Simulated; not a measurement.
The numbers below are computed, except where a source is named.
Ni I, configuration [Ar] 3d8 4s2 (the NIST ground configuration). Level of theory: non-relativistic Kohn-Sham, OLYP, spin-unpolarised, spherical densities, point nucleus (a radial shooting solver on a logarithmic mesh with Libxc functionals).

Unscreened Slater integrals over Kohn-Sham orbitals (hartree).

F0(4s,4s): 0.31431
F0(4s,3d): 0.40643
G2(4s,3d): 0.043734
F0(4s,3p): 0.41472
G1(4s,3p): 0.019596
F0(4s,3s): 0.41577
G0(4s,3s): 0.014111
F0(3d,3d): 0.94928
F2(3d,3d): 0.42906
F4(3d,3d): 0.26515
F0(3d,3p): 1.0404
F2(3d,3p): 0.48424
G1(3d,3p): 0.59835
G3(3d,3p): 0.36140
F0(3d,3s): 1.0587
G2(3d,3s): 0.45106
F0(3p,3p): 1.1570
F2(3p,3p): 0.57786
F0(3p,3s): 1.1788
G1(3p,3s): 0.78014
F0(3s,3s): 1.2026

Derived for the open shells (J is the average intra-shell exchange parameter used in DFT+U). 3d: Racah B = F2/49 - 5 F4/441 = 0.005750 hartree, C = 35 F4/441 = 0.02104 hartree, C/B = 3.66, F4/F2 = 0.618, J = (F2 + F4)/14 = 0.04959 hartree.

Run time: the run behind this needed 0.09 s of wall time on one thread (processor not recorded).
